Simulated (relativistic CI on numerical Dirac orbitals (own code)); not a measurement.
Radial Dirac CI calculation of U II.

Command:

```sh
python run_levels.py task.json out
```

Input:

```
atom U  Z=92  charge=1  electrons=91
nucleus A=238  rms_radius_fm=5.8571
hamiltonian dirac-coulomb  breit=on  qed=on  c_scale=1
orbitals kli  potential=per-configuration
slater_scale 1
correlation none
mixing on
grid step=0.0125 r_max=161.8
scf mixing=2.5 start=green max_iterations=100 tolerance=2e-08 node_fill=0.05
configurations
  [Rn] 5f3 7s2
  [Rn] 5f2 6d 7s2
  [Rn] 5f 6d2 7s2
  [Rn] 5f2 7s2 7p
  [Rn] 5f 7s2 7d2
end
```

Output:

```
SCF 1: [Rn] 5f3 7s2
 iter      energy (Ha)   residual   last orbital (Ha)
    1    -28025.182043   2.19e+00     -0.51926
    2    -26861.334779   2.12e+01     -0.18097
    3    -27997.322752   3.04e+00     -1.68567
    4    -28049.450320   9.43e-01     -0.70732
    5    -28051.498887   5.68e-01     -0.69396
    6    -28051.585208   5.21e-01     -0.66250
    7    -28051.976810   1.02e-01     -0.47088
    8    -28051.834219   3.45e-01     -0.59021
    9    -28051.931038   2.13e-01     -0.50542
   10    -28051.979207   9.93e-02     -0.42042
   11    -28051.977631   1.09e-01     -0.41599
   12    -28051.979695   9.94e-02     -0.42042
   13    -28051.979166   9.84e-02     -0.42167
   14    -28051.979027   9.83e-02     -0.42176
   15    -28051.979112   9.86e-02     -0.42161
   16    -28051.977063   9.21e-02     -0.42947
   17    -28051.976059   1.03e-01     -0.42729
   18    -28047.417023   9.87e-01     -0.51098
   19    -28051.817438   2.60e-01     -0.50378
   20    -28051.295527   4.55e-01     -0.42294
   21    -28051.980590   5.67e-02     -0.47864
   22    -28051.981071   6.77e-02     -0.47061
   23    -28051.977289   5.33e-02     -0.49385
   24    -28051.978361   5.51e-02     -0.49061
   25    -28051.981583   7.08e-02     -0.46784
   26    -28051.979770   5.26e-02     -0.49557
   27    -28051.978784   7.15e-02     -0.49997
   28    -28051.975798   6.03e-02     -0.50150
      ... 99 steps not shown
SCF 5: [Rn] 5f 7s2 7d2
 iter      energy (Ha)   residual   last orbital (Ha)
    1    -28027.629993   2.12e+00     -0.18019
    2    -27360.461345   1.17e+01     -0.16332
    3    -28034.803713   1.81e+00     -0.41132
    4    -28049.487038   7.23e-01     -0.20412
    5    -28050.673840   3.97e-01     -0.20940
    6    -28050.866037   2.72e-01     -0.20409
    7    -28050.928530   2.11e-01     -0.20255
    8    -28051.005397   4.87e-02     -0.19838
    9    -28051.004575   7.72e-03     -0.19794
   10    -28051.003391   7.56e-04     -0.19779
   11    -28051.003511   2.88e-05     -0.19783
   12    -28051.003520   2.27e-05     -0.19783
   13    -28051.003517   2.59e-06     -0.19782
   14    -28051.003517   5.89e-07     -0.19782
   15    -28051.003517   1.47e-07     -0.19782
   16    -28051.003517   1.71e-07     -0.19782
   17    -28051.003517   5.41e-09     -0.19782
orbital energies (Ha): 5d3/2 -4.2436  5d5/2 -3.9530  6s -2.2186  6p1/2 -1.5705  6p3/2 -1.2445  7s -0.5855  5f5/2 -0.6047  5f7/2 -0.5747
configuration averages (Ha): Dirac-Coulomb, Breit, QED
  5f3                         -28051.978559   37.565164   26.433441
  5f2 6d                      -28051.933070   37.568688   26.434261
  5f 6d2                      -28051.787003   37.572759   26.435170
  5f2 7p                      -28051.802519   37.569303   26.434619
  5f 7d2                      -28051.003517   37.573409   26.436026
levels: no., configuration, term, J, E (cm-1), weight
   1 5f3                    4I*  9/2              0.0  0.86
   2 5f3                    4I*  11/2          4144.1  0.95
   3 5f3                    4I*  13/2          8037.5  0.96
   4 5f3                    4F*  3/2           9422.4  0.68
   5 5f3                    2H*  9/2          10752.3  0.44
   6 5f3                    4I*  15/2         11671.6  0.90
   7 5f3                    4F*  5/2          12166.9  0.83
   8 5f3                    4S*  3/2          13137.5  0.67
   9 5f2 6d                 4K   11/2         13220.3  0.70
  10 5f3                    4F*  7/2          13422.9  0.52
  11 5f3                    4G*  5/2          14893.9  0.85
  12 5f2 6d                 4I   9/2          15714.0  0.61
  13 5f3                    4G*  7/2          16409.1  0.48
  14 5f3                    4F*  9/2          16465.4  0.61
lowest total energy -27988.098440 Ha
end: converged
```

Against the reference input this run has: SCF mixing 2.5. The reference run ends at -27988.098440 Ha with Breit and QED terms. The iteration limit was 100 against 150. The change (SCF mixing 2.5) leaves the energy and the levels as they were.

With so few configurations and no correlation, terms lie too far apart (by 10 to 50 % or more near neutrality), their order can be wrong, and levels of other configurations are missing. Terms and fine structure of an open d or f shell near neutrality can be off by tens of per cent either way. Levels that differ in their count of f electrons can be misplaced by tens of thousands of cm⁻¹.
